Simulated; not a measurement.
A set of 12 reactions (redistribution), with CCSD(T)/CBS values in kJ/mol:

```json
{"reaction": "`[F][GeH2][SH]` + `BCBC` → `C[BH][GeH2][F]` + `BCS`", "ΔE": "139.6"}
{"reaction": "`C[SiH2][BH][ZnH]` + `CBS` → `C[SiH2]BS` + `C[BH][ZnH]`", "ΔE": "4.6"}
{"reaction": "`C=C[SiH]1CN1` + `F[SiH2]OP` → `P[SiH]1CN1` + `C=CO[SiH2]F`", "ΔE": "32.6"}
{"reaction": "`BC(B)(C)F` + `[SiH3][SiH2][GeH3]` → `B[SiH2][GeH3]` + `BC(C)(F)[SiH3]`", "ΔE": "33.5"}
{"reaction": "`OB(F)[SiH3]` + `OCS[SiH3]` → `OB(O)[SiH3]` + `FCS[SiH3]`", "ΔE": "26.1"}
{"reaction": "`[AlH]1[SiH2][S]1` + `BCBCC` → `[BH2][Al]1[SiH2][S]1` + `CBCC`", "ΔE": "33.1"}
{"reaction": "`[NH2][W](=[O])(=[S])[Cl]` + `C[SiH2]C(=N)N` → `[CH3][W]([NH2])(=[O])=[S]` + `N=C(N)[SiH2]Cl`", "ΔE": "29.9"}
{"reaction": "`[SiH3][SnH3]` + `C[SiH](C)[NH][AlH2]` → `C[SiH]([SiH3])[NH][AlH2]` + `[CH3][SnH3]`", "ΔE": "51.4"}
{"reaction": "`C[NH][SnH]([Cl])[O]C` + `CCO[SiH3]` → `C[NH][SnH2][O]C` + `CCO[SiH2]Cl`", "ΔE": "-7.4"}
{"reaction": "`C[O][Al]([F])[SH]` + `[NH2][SnH2][OH]` → `[NH2][Al]([F])[SH]` + `C[O][SnH2][OH]`", "ΔE": "14.4"}
{"reaction": "`[SiH3][SiH]1[CH2][SbH]1` + `BrC1O[SiH2]1` → `[CH2]1[SiH2][SbH]1` + `[SiH3][Si@H]1O[C@@H]1Br`", "ΔE": "11.9"}
{"reaction": "`C=C[SiH3]` + `COB(S)O[SiH3]` → `C=C[SiH2]O[SiH3]` + `COBS`", "ΔE": "7.7"}
```

Computed with an electronic-structure code on PBE0-D4/def2-TZVP structures; ΔE is electronic, products minus reactants. CCSD(T)/CBS is the MP2 limit (def2-TZVPP, def2-QZVPP) plus CCSD(T) − MP2 in def2-TZVPP, frozen cores. This one scheme is used for every species. Functionals use def2-TZVPP. B3LYP here is the variant with VWN-RPA as its local correlation; programs differ in this. Elements past krypton have def2 core potentials. For Br, Ge, Sb, Sn, W outer-core shells are correlated without core-valence functions, which leaves a few kJ/mol of doubt a bond. Scalar relativity is left out up to krypton. One conformer a species, not always the lowest.

(1) Give the mean, mean absolute and largest difference (level minus CCSD(T)/CBS, kJ/mol) for: PBE-D4, PBE0-D4, B3LYP-D4, ωB97X-V, ωB97M-V, B2PLYP, PBE, PBE0, B3LYP, MP2/def2-TZVPP, CCSD/def2-TZVPP, MP2/def2-QZVPP, HF/CBS(def2), MP2/CBS(def2). (Estimate.)

The largest T1 diagnostic in the set is 0.022, for `[CH3][W]([NH2])(=[O])=[S]` (customary mark 0.02).

CCSD(T)/CBS is a level of theory with its own doubt, and the functionals carry their triple-zeta basis error, so these figures describe this set and don't rank the functionals.

Results:

(1) Computed: 
```
          level  mean  mean absolute  largest
         PBE-D4  -1.7            5.7    -22.5
        PBE0-D4  -0.3            4.3    -17.3
       B3LYP-D4  -0.8            2.1     -4.1
        ωB97X-V  -0.4            2.0     -5.4
        ωB97M-V   0.8            2.9     -5.6
         B2PLYP   0.4            2.2      7.9
            PBE  -2.1            6.2    -23.6
           PBE0  -0.6            4.8    -18.2
          B3LYP  -1.4            2.9     -5.5
 MP2/def2-TZVPP   3.2            4.0     12.7
CCSD/def2-TZVPP  -0.4            1.9      4.4
 MP2/def2-QZVPP   3.3            4.0     11.5
   HF/CBS(def2)   0.0            5.8    -16.2
  MP2/CBS(def2)   3.2            3.9     10.7
```

Wall times of runs on species here (6 to 15 atoms): PBE-D4/def2-TZVPP single point (48 runs), 0.9 to 11 s each on 2 to 4 threads, plus one NVIDIA H100 GPU for 4 of the runs; B3LYP-D4/def2-TZVPP single point (48 runs), 1.2 to 13 s each on 2 to 4 threads, plus one NVIDIA H100 GPU for 4 of the runs; B97M-V/def2-TZVPP single point (33 runs), 2.5 to 19 s each on 2 to 4 threads; CCSD(T)/def2-QZVPP single point, 15 s on one NVIDIA H100 GPU, with 2 threads; PBE0-D4/def2-TZVP relaxation (48 runs), 4.8 s to 1.7 min each on 2 to 4 threads, plus one NVIDIA H100 GPU for 6 of the runs; PBE0-D4/def2-TZVP vibrational analysis (33 runs), 30 s to 5.3 min each on 2 to 4 threads. They ran on various AMD EPYC, Arm Neoverse and Intel Xeon processors (where recorded). Some hosts and some GPUs were shared, so the times are rough. The program was a development build.
